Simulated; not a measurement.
A set of 12 reactions (silylene extrusion), with CCSD(T)/CBS values in kJ/mol:

```tsv
reaction	ΔE
`CC([SiH3])[SiH2]F` → `CC[SiH2]F` + `[SiH2]`	235.9
`CC1(F)C=C1[SiH3]` → `CC1(F)C=C1` + `[SiH2]`	259.2
`C[SiH2]B(N)F` → `NBF` + `C[SiH]`	208.8
`B[SiH2]C(F)Cl` → `BC(F)Cl` + `[SiH2]`	183.7
`O[Si](O)(Cl)[SiH](F)Cl` → `O[Si](O)(Cl)Cl` + `F[SiH]`	192.5
`O[SiH2]C[SiH](O)O` → `C[SiH](O)O` + `O[SiH]`	203.5
`F[Si](F)(Cl)[SiH](Cl)Cl` → `Cl[Si]Cl` + `F[SiH](F)Cl`	128.2
`[SiH3]/C=C/C[SiH3]` → `C=CC[SiH3]` + `[SiH2]`	239.8
`BC[SiH2]S` → `BC` + `[SiH]S`	179.6
`N[SiH](F)[Si](N)(O)O` → `N[Si](O)(O)F` + `N[SiH]`	129.9
`C[SiH](F)F` → F₂ + `C[SiH]`	1080.5
`N[SiH](F)[Si](N)(O)O` → `N[Si](N)(O)O` + `F[SiH]`	186.5
```

Calculated with an electronic-structure code (gas phase, PBE0-D4/def2-TZVP geometries, no zero-point term in ΔE). CBS: MP2 limit from def2 TZ/QZ plus the TZ coupled-cluster correction, frozen cores. This one scheme is used for every species. DFT in def2-TZVPP. B3LYP here is the variant with VWN-RPA as its local correlation; programs differ in this. Each species was taken in one conformer, which may not be the lowest. Close contacts that the SMILES don't draw, and that count in the energies: Cl···B 2.15 Å in `BC(F)Cl`.

Give the mean, mean absolute and largest difference (level minus CCSD(T)/CBS, kJ/mol) for: PBE-D4, r2SCAN-D4, PBE0-D4, ωB97X-V, B2PLYP, PBE, PBE0, B3LYP, HF/def2-TZVPP, MP2/def2-TZVPP, SCS-MP2/def2-TZVPP, CCSD(T)/def2-TZVPP, MP2/def2-QZVPP, SCS-MP2/def2-QZVPP. (An estimate is asked.)

The calculation gave: 
```json
{"level": "PBE-D4", "mean": "-1.7", "mean absolute": "12.5", "largest": "-65.9"}
{"level": "r2SCAN-D4", "mean": "15.3", "mean absolute": "15.9", "largest": "22.7"}
{"level": "PBE0-D4", "mean": "9.9", "mean absolute": "13.5", "largest": "-21.8"}
{"level": "ωB97X-V", "mean": "8.8", "mean absolute": "11.0", "largest": "14.1"}
{"level": "B2PLYP", "mean": "-8.9", "mean absolute": "8.9", "largest": "-15.1"}
{"level": "PBE", "mean": "-11.4", "mean absolute": "13.0", "largest": "-69.8"}
{"level": "PBE0", "mean": "1.2", "mean absolute": "6.4", "largest": "-25.0"}
{"level": "B3LYP", "mean": "-21.9", "mean absolute": "21.9", "largest": "-35.7"}
{"level": "HF/def2-TZVPP", "mean": "-14.7", "mean absolute": "21.4", "largest": "40.1"}
{"level": "MP2/def2-TZVPP", "mean": "11.2", "mean absolute": "11.2", "largest": "32.8"}
{"level": "SCS-MP2/def2-TZVPP", "mean": "-0.9", "mean absolute": "3.4", "largest": "5.9"}
{"level": "CCSD(T)/def2-TZVPP", "mean": "-7.7", "mean absolute": "7.7", "largest": "-20.9"}
{"level": "MP2/def2-QZVPP", "mean": "15.8", "mean absolute": "15.8", "largest": "47.4"}
{"level": "SCS-MP2/def2-QZVPP", "mean": "4.1", "mean absolute": "4.5", "largest": "21.2"}
```

The largest T1 diagnostic in the set is 0.016, for `[SiH]S` (customary mark 0.02).

CCSD(T)/CBS is a level of theory with its own doubt, and the functionals carry their triple-zeta basis error, so these figures describe this set and don't rank the functionals.

Wall-clock times of runs on species here (2 to 15 atoms): PBE-D4/def2-TZVPP single point (30 runs), 0.3 to 5.5 s each on 2 to 4 threads, plus one NVIDIA H100 GPU for 4 of the runs; r2SCAN-D4/def2-TZVPP single point (30 runs), 0.55 to 7.5 s each on 2 to 4 threads, plus one NVIDIA H100 GPU for 4 of the runs; wB97X-V/def2-TZVPP single point (30 runs), 0.5 to 13 s each on 2 to 4 threads, plus one NVIDIA H100 GPU for 4 of the runs; MP2/def2-QZVPP single point (18 runs), 3.2 to 46 s each on 2 to 4 threads, plus one NVIDIA H100 GPU for 3 of the runs; CCSD(T)/def2-QZVPP single point (12 runs), 2.1 s to 3.9 min each on 2 to 4 threads, plus one NVIDIA H100 GPU for 3 of the runs; PBE0-D4/def2-TZVP vibrational analysis (22 runs), 0.9 s to 3.4 min each on 2 to 4 threads, plus one NVIDIA H100 GPU for one of the runs. They ran on various AMD EPYC, Arm Neoverse and Intel Xeon processors (where recorded). Some hosts and some GPUs were shared with other jobs. The program was a development build.
